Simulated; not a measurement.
propyne (C3H4), singlet, geometry from GFN2-xTB.

Input for the program:
Input:
```yaml
crystal:
  periodic: [false, false, false]
  atoms:
    - {symbol: C, position_ang: [0.00251601, -0.00427449, 0.21384286]}
    - {symbol: C, position_ang: [-0.01028846, -0.01351722, 1.40987627]}
    - {symbol: C, position_ang: [0.00901665, 0.01179166, -1.23156806]}
    - {symbol: H, position_ang: [-0.03481017, -0.01436157, 2.45813969]}
    - {symbol: H, position_ang: [-0.01568984, 1.04063331, -1.59024389]}
    - {symbol: H, position_ang: [0.90833899, -0.47377787, -1.60942938]}
    - {symbol: H, position_ang: [-0.86530420, -0.51649354, -1.61137288]}
basis:
  gaussian:
    orbitals: aug-cc-pVTZ
hamiltonian:
  xc: {name: SVWN5}
```

Task: Estimate the total energy that SVWN5/aug-cc-pVTZ run with an electronic-structure code returns for this input.

Result: -115.5921 Eh

Task: Give the number of basis functions at the level SVWN5/aug-cc-pVTZ.

Result: 230
